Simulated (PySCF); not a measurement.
C₄H₁₄AsPSi.
Bonds: C1–Si2, Si2–C3, Si2–P4, P4–As5, As5–C6, As5–C7. Hydrogens: H8, H9, H10 on C1; H11 on Si2; H12, H13, H14 on C3; H15 on P4; H16, H17, H18 on C6; H19, H20, H21 on C7.

All values: PBE0/pcSseg-1 (PySCF, non-relativistic), on one gas-phase PBE0-D3(BJ)/def2-SVP geometry that isn't relaxed in the solvent. The solvent is an IEF-PCM continuum (Bondi radii, 1.10 Å for H, scaled by 1.2). Only the electrostatic response of the medium enters. Spin–orbit coupling is left out although an atom past zinc is present.

Gas phase at PBE0/pcSseg-1: HOMO -6.26 eV, LUMO -0.11 eV, dipole 0.49 D.

**Question.** What does the continuum do to the energy, the frontier levels and the dipole at PBE0/pcSseg-1 in chloroform and methanol?

**Answer.** 
```tsv
solvent	ε	E(solvent) − E(gas) (kcal/mol)	polarisation term (kcal/mol)	distortion of the solute (kcal/mol)	HOMO (eV)	LUMO (eV)	dipole (D)
chloroform	4.711	-2.49	-2.70	0.21	-6.29	-0.07	0.64
methanol	32.61	-3.49	-3.92	0.43	-6.33	-0.09	0.70
```

The polarisation term is half the interaction of the solute with the surface charges that it induces; the rest is the cost of distorting the solute's density. The sum is the electrostatic part of solvation alone. From chloroform to methanol the lowering changes by a factor 1.40, Onsager's factor (ε − 1)/(2ε + 1) by 1.34 and ε itself by 6.9.

**Question.** Which ESP-fitted charges (PBE0/pcSseg-1) respond most in chloroform (means over atoms taken as equivalent)?

**Answer.** 
```tsv
atoms	environment	gas (e)	solvent (e)	change
P4	three-coordinate phosphorus	-0.387	-0.438	-0.051
Si2	SiH silicon	+0.828	+0.864	+0.036
As5	arsenic bonded to 2 C and P	-0.097	-0.121	-0.024
H15	P–H hydrogen	+0.135	+0.155	+0.020
C1/C3	Si-methyl carbon	-0.677	-0.694	-0.017
H11	Si–H hydrogen	-0.219	-0.234	-0.015
```

Shape of the structure used: `[CH3:1][SiH:2]([CH3:3])[PH:4][As:5]([CH3:6])[CH3:7]`: C1–Si2–P4–As5 -63°, Si2–P4–As5–C6 101°.

Cost: 3 timed runs behind this (PBE0/pcSseg-1 NMR shielding; inputs of 21 atoms) took 40 to 45 s of wall time each, on one thread of Arm Neoverse V2. The hosts were shared, so the times are rough.
